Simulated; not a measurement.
Species: the lawrencium ion Lr40+. Configuration: [Kr] 4d10 4f14 5s2 5p1.

Method: Dirac Kohn-Sham, PBE, spin-unpolarised, spherical densities, finite nucleus; open shells fill j = l - 1/2 first; Fermi nuclear charge, rms radius 5.95 fm (estimated from 0.836 A^(1/3) + 0.57 fm); computed with a radial shooting solver on a logarithmic mesh with Libxc functionals.

Energy parts (eV):
| part | energy |
|---|---|
| total | -1004315.27 |
| kinetic | 1328057.70 |
| electron-nucleus | -2589828.03 |
| Hartree | 272052.40 |
| exchange-correlation | -14597.34 |

Orbitals (lengths in bohr, moments of r in powers of bohr):
| orbital | occ. | eigenvalue (eV) | <r> |
|---|---|---|---|
| 1s1/2 | 2 | -154686.8 | 0.01143 |
| 2s1/2 | 2 | -31358.12 | 0.04703 |
| 2p1/2 | 2 | -30465.20 | 0.03731 |
| 2p3/2 | 4 | -23629.64 | 0.04915 |
| 3s1/2 | 2 | -9203.923 | 0.1231 |
| 3p1/2 | 2 | -8782.974 | 0.1147 |
| 3p3/2 | 4 | -7155.127 | 0.1357 |
| 3d3/2 | 4 | -6496.503 | 0.1161 |
| 3d5/2 | 6 | -6190.481 | 0.1221 |
| 4s1/2 | 2 | -3448.692 | 0.2629 |
| 4p1/2 | 2 | -3249.451 | 0.2589 |
| 4p3/2 | 4 | -2789.488 | 0.2967 |
| 4d3/2 | 4 | -2476.718 | 0.2880 |
| 4d5/2 | 6 | -2394.920 | 0.2983 |
| 4f5/2 | 6 | -1986.184 | 0.2764 |
| 4f7/2 | 8 | -1962.289 | 0.2811 |
| 5s1/2 | 2 | -1710.649 | 0.4944 |
| 5p1/2 | 1 | -1620.448 | 0.4997 |
| 5p3/2 | 0 | -1462.457 | 0.5535 |
| 5d3/2 | 0 | -1322.617 | 0.5650 |
| 5d5/2 | 0 | -1293.958 | 0.5786 |
| 6s1/2 | 0 | -1034.469 | 0.8024 |

The highest occupied level is 5p1/2 at -1620.4 eV. Summed over all electrons, <r^2> = 4.120 bohr^2, which gives a Langevin (diamagnetic) susceptibility term of -3.26 x 10^-6 cm^3/mol. The density falls to 0.001 e/bohr^3 at r = 1.12 bohr.

Timing: the run behind this needed 0.14 s of wall time on one thread (processor not recorded).
